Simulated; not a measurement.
Reactions of `C[B](C)[ZnH]`.

Program: an electronic-structure code. Geometries: PBE0-D4/def2-TZVP. ΔE: electronic, gas phase. CCSD(T)/CBS adds triple-zeta CCSD(T) − MP2 to the extrapolated MP2 energy (def2 sets, frozen cores). This one scheme is used for every species. DFT in def2-TZVPP. Elements past krypton have def2 core potentials. For Cd outer-core shells are correlated without core-valence functions, which leaves a few kJ/mol of doubt a bond. Scalar relativity is left out up to krypton. One conformer a species, not always the lowest.

```csv
reaction,B2PLYP (kcal/mol),PBE0-D4 (kcal/mol),CCSD/CBS(def2) (kcal/mol),PBE-D4 (kcal/mol),CCSD(T)/CBS(def2) (kcal/mol)
`C[B](C)[ZnH]` + H₂ → `CBC` + `[ZnH2]`,-13.5,-11.8,-12.9,-9.7,-11.5
`C[B](C)[ZnH]` + `CCBS` → `CCBSC` + `C[BH][ZnH]`,13.3,13.5,13.2,13.5,13.1
`C[B](C)[ZnH]` + `N[SiH3]` → `CB(C)N[SiH3]` + `[ZnH2]`,-38.7,-38.3,-38.4,-37.0,-38.4
`C[B](C)[ZnH]` + H₂O → `CB(C)O` + `[ZnH2]`,-43.3,-41.2,-41.1,-40.0,-40.6
`C[B](C)[ZnH]` + `[OH][Cd][Cl]` → `C[O][Cd][Cl]` + `C[BH][ZnH]`,25.6,26.8,27.1,26.8,27.5
`C[B](C)[ZnH]` + `O[SiH3]` → `[SiH3][O][ZnH]` + `CBC`,-27.7,-23.8,-27.7,-22.2,-26.9
`C[B](C)[ZnH]` + `CC1BO1` → `CB1OC1C` + `C[BH][ZnH]`,-2.6,-2.4,-2.4,-1.8,-2.0
`C[B](C)[ZnH]` + `N=CF` → `C/N=C\F` + `C[BH][ZnH]`,15.1,16.2,15.9,16.1,16.1
`C[B](C)[ZnH]` + `OCF` → `FC[O][ZnH]` + `CBC`,-24.8,-21.0,-24.5,-20.0,-24.1
`C[B](C)[ZnH]` + `C[SiH2]O` → `C[SiH2][O][ZnH]` + `CBC`,-27.7,-23.7,-27.7,-22.3,-27.0
```

Largest T1 diagnostic: 0.016, for `[ZnH2]`.

Wall times of runs on species here (2 to 15 atoms): PBE-D4/def2-TZVPP single point (23 runs), 0.1 to 4.2 s each on 2 to 4 threads; PBE0-D4/def2-TZVP vibrational analysis (21 runs), 0.15 s to 4.8 min each on 2 to 4 threads, plus one NVIDIA H100 GPU for one of the runs. They ran on various AMD EPYC and Arm Neoverse processors (where recorded). Some hosts and some GPUs were shared, and the program was a development build.
